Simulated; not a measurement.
Q: The mean radii <r> (bohr) of the occupied orbitals of an atom or ion are listed with their occupations. Calculated with a radial shooting solver on a logarithmic mesh with Libxc functionals: scalar-relativistic Kohn-Sham, r2SCAN, spin-polarised, spherical densities, finite nucleus; meta-GGA in the generalised Kohn-Sham scheme; Fermi nuclear charge, rms radius of each element as measured or else 0.836 A^(1/3) + 0.57 fm.

orbital  occ.      <r>
1s down     1  0.01105
1s up       1  0.01105
2s up       1  0.04633
2s down     1  0.04633
2p up       3  0.04520
2p down     3  0.04520
3s down     1   0.1202
3s up       1   0.1202
3p down     3   0.1278
3p up       3   0.1278
3d up       5   0.1173
3d down     5   0.1173
4s up       1   0.2571
4s down     1   0.2571
4p up       3   0.2832
4p down     3   0.2832
4d up       5   0.2925
4d down     5   0.2925
4f up       7   0.2806
4f down     7   0.2806
5s up       1   0.5173
5s down     1   0.5173
5p up       3   0.5904
5p down     3   0.5905
5d up       5   0.6751
5d down     5   0.6751
6s up       1    1.111
6s down     1    1.108
6p up       3    1.384
6p down     3    1.376
5f up       7   0.8917
5f down     7   0.8878
6d up       1    1.937

Name the element and its charge. Open shells, if any, are filled with parallel spins first.

A: Z = 105, dubnium, charge +4: Db4+ in [Rn] 5f14 6d1. The 1s radius gives Z: for a bare nucleus <r> = (2 gamma + 1)/(2Z) with gamma = sqrt(1 - (Z/c)^2), 0.01088 bohr for Z = 105, and screening makes it slightly larger (0.01105 here). The occupations add up to 101, and the charge is Z minus that.

The calculation behind this took 0.36 s (wall time) on one thread (processor not recorded).
